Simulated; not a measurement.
Fr I, configuration [Rn] 7s1. Calculated with a radial shooting solver on a logarithmic mesh with Libxc functionals: Dirac Kohn-Sham, LDA (Slater exchange, Perdew-Wang correlation), spin-unpolarised, spherical densities, point nucleus.

X-ray form factor f0, the Fourier transform of the density (f0(0) = 87):

sin(theta)/lambda (1/angstrom),f0 (electrons)
0.05,85.353
0.1,81.712
0.15,77.439
0.2,73.054
0.25,68.868
0.3,65.014
0.4,58.239
0.5,52.394
0.6,47.295
0.8,39.087
1,32.882
1.25,26.816
1.5,22.138
2,16.401

Timing: the calculation behind this took 0.29 s of wall time on one thread of Arm Neoverse N1. The host was shared with other jobs.
